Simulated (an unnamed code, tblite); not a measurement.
Cost and result up the ladder for Ge3O7H2 (the lowest singlet isomer of a short search) (12 atoms). The state is a singlet with charge 0. Geometry: r2SCAN-D4/def2-SVP.

```xyz
12

Ge    0.642    1.460    1.086
Ge    1.458   -0.124   -1.109
Ge   -0.954   -0.879    0.111
O    -2.205   -2.045    0.375
O    -0.433    0.070    1.500
O     0.599    2.931    1.786
O    -0.001    1.113   -1.051
O    -1.294    0.421   -1.134
O     2.103    0.688    0.309
O     0.503   -1.553   -0.684
H    -2.730   -1.844    1.165
H     2.312   -0.238   -2.354
```

The unnamed code on 4 threads of Intel Xeon on a shared host; xTB runs through tblite. Times are rough, summed over both states, and most runs start from the orbitals of an earlier one. PBE0-D4/def2-TZVP serves as the yardstick here, not as an exact answer. The other state is a doublet.

The xTB rows come from tblite. The structure holds one bond between oxygen atoms, so isomers without such links may lie far lower. HOMO above LUMO, or a gap near zero within one spin, warns that the state may not be the lowest or that an electron is smeared out. The structure comes from a short search, and lower isomers may exist.

Raw xTB energies of ions are shifted by several eV.

```csv
level,functions,vertical IE (eV),difference from PBE0-D4/def2-TZVP (eV),remarks
GFN2-xTB,57,16.26,6.41,–
PBE-D4/def2-TZVP,373,9.62,-0.24,–
PBE0-D4/def2-TZVP,373,9.85,0.00,–
GFN1-xTB,59,15.79,5.93,–
LDA (SPW92)/def2-TZVP (with forces),373,9.93,0.08,gap within one spin near zero (+1 doublet)
```

(1) Estimate how long each takes.

Results:

(1) LDA (SPW92)/def2-TZVP (with forces) 32 s; PBE-D4/def2-TZVP 47 s; PBE0-D4/def2-TZVP 2.7 min. On shared hardware such times vary by a factor of up to 3.
